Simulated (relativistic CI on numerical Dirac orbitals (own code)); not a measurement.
Fm³⁺: 6p photoemission

Computed with this model: Dirac-Coulomb-Breit CI, KLI orbitals optimised for each configuration, model QED, valence Slater integrals scaled by 0.8, multiplet model of photoemission in the sudden approximation; configurations [Rn] 5f11 → [Xe] 4f14 5d10 5f11 6s2 6p5; 80 K; Lorentzian 1.12 eV and Gaussian 0.5 eV FWHM. Energies are those of the free ion, without screening or charge transfer. The energies are binding energies and can lie tens of eV above those of solids. S is read from ⟨S²⟩ = S(S + 1).

free ion: ground-state S = 1.42, centroid 60.13 eV. Peaks (eV, height): 53.8 (100), 71.6 (65).

Strongest unbroadened transitions for free ion:

```
Energy (eV)  Relative strength
      53.48              100.0
      53.97               83.1
      54.55               21.9
      54.68               64.6
      54.93                4.3
      55.08               16.3
      55.45                4.4
      55.89               14.7
      56.02                6.3
      56.83                2.1
      56.97                5.6
      57.32                3.9
      57.52                7.2
      57.95                2.7
      71.13               78.0
      71.87               88.2
      72.72                0.9
      74.43                1.0
```
